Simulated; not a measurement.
A CCSD(T) single point on `C[C]1=C[CH2][AlH]1`.

```yaml
crystal:
  periodic: [false, false, false]
  atoms:
    - {symbol: C, position_ang: [-1.830382, 0.194067, 0.705689]}
    - {symbol: C, position_ang: [-0.463620, 0.230163, 0.122667]}
    - {symbol: C, position_ang: [0.403534, -0.806728, 0.097488]}
    - {symbol: C, position_ang: [1.750860, -0.537046, -0.553893]}
    - {symbol: Al, position_ang: [0.915040, 1.224579, -0.775651]}
    - {symbol: H, position_ang: [-1.939076, 0.938247, 1.500404]}
    - {symbol: H, position_ang: [-2.586017, 0.439546, -0.046561]}
    - {symbol: H, position_ang: [-2.076815, -0.787386, 1.125217]}
    - {symbol: H, position_ang: [0.164125, -1.791216, 0.518293]}
    - {symbol: H, position_ang: [2.592518, -0.663968, 0.132525]}
    - {symbol: H, position_ang: [1.939975, -1.169381, -1.425706]}
    - {symbol: H, position_ang: [1.206757, 2.674025, -1.366572]}
basis:
  gaussian: {orbitals: def2-TZVPP}
correlation: {method: ccsd_t}
```

```sh
$ dft run in.yaml --threads 4 --pin off --events-out ev --progress --plain --max-ram 10444MiB
```

The program prints (abridged):

```
Functional definition: HF
  name "HF"
  cite "Fock, Z. Phys. 61, 126 (1930) doi:10.1007/BF01340294"
  parent pbe
  exchange = exact_x
  correlation = 0
1550 factors; integrals over basis functions are off by at most 1.1e-3 eV
mean field evaluation 1: about -10811.0688 eV, gradient 4.0e1 eV
mean field evaluation 2: about -10811.3029 eV, gradient 4.0e1 eV
mean field evaluation 4: about -10815.9029 eV, gradient 4.1e0 eV
mean field evaluation 8: about -10815.9794 eV, gradient 2.3e-1 eV
mean field -10815.97963137 eV, -397.4799201186 hartree, gradient 1.4e-6 eV, S^2 0.000000; 0 other end points of the search recorded, 0 dependent functions left out
9 core orbitals not correlated: weight in the atoms' cores, before any rotation towards them, 1.000 or more for the frozen orbitals, at most 0.000 for the correlated occupied ones
reference -10815.97963137 eV, -397.4799201186 hartree; 13, 13 occupied and 242, 242 virtual orbitals, 1550 factors
second order -20.04784853 eV of doubles, -0.00000000 eV of singles
cycle   1  -20.55566034 eV  change   -5.1e-1 eV  update   9.7e-2
cycle   2  -21.10114322 eV  change   -5.5e-1 eV  update   2.9e-2
cycle   3  -21.19589207 eV  change   -9.5e-2 eV  update   1.3e-2
cycle   4  -21.19113374 eV  change    4.8e-3 eV  update   3.5e-3
cycle   5  -21.19194631 eV  change   -8.1e-4 eV  update   1.5e-3
cycle   6  -21.19194148 eV  change    4.8e-6 eV  update   4.9e-4
cycle   7  -21.19178027 eV  change    1.6e-4 eV  update   1.8e-4
cycle   8  -21.19182356 eV  change   -4.3e-5 eV  update   7.4e-5
cycle   9  -21.19183207 eV  change   -8.5e-6 eV  update   2.2e-5
perturbative correction -0.96893119 eV, -0.0356075644 hartree
Total energy: -10838.14039463 eV, -398.2943131473 hartree
```

It took 2 min on 4 threads of an Arm Neoverse V1 on a shared host, with 6.4 GiB of host memory at the peak.

The correlation energy is -22.161 eV, 4.4 % of it from (T); the T1 diagnostic reads 0.0110.
